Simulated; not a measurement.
Results of a calculation; reference values are marked as such.
All-electron atom: the bohrium ion Bh3+ in [Hg] 5f14 6p4 6d4 7s2 (not the ground configuration). Code: a radial shooting solver on a logarithmic mesh with Libxc functionals. Model: scalar-relativistic Kohn-Sham, r2SCAN, spin-polarised, spherical densities, finite nucleus; open shells are filled with parallel spins first (spin-orbit coupling, left out, can overturn this in heavy ions); meta-GGA in the generalised Kohn-Sham scheme; Fermi nuclear charge, rms radius 5.97 fm (estimated from 0.836 A^(1/3) + 0.57 fm).

X-ray form factor f0, the Fourier transform of the density (f0(0) = 104):

sin(theta)/lambda (1/angstrom),f0 (electrons)
0.05,102.951
0.1,100.057
0.15,95.929
0.2,91.225
0.25,86.423
0.3,81.772
0.4,73.226
0.5,65.740
0.6,59.301
0.8,49.273
1,42.154
1.25,35.753
1.5,30.801
2,22.932

Run time: the run behind this took 0.43 s of wall time on one thread (processor not recorded).
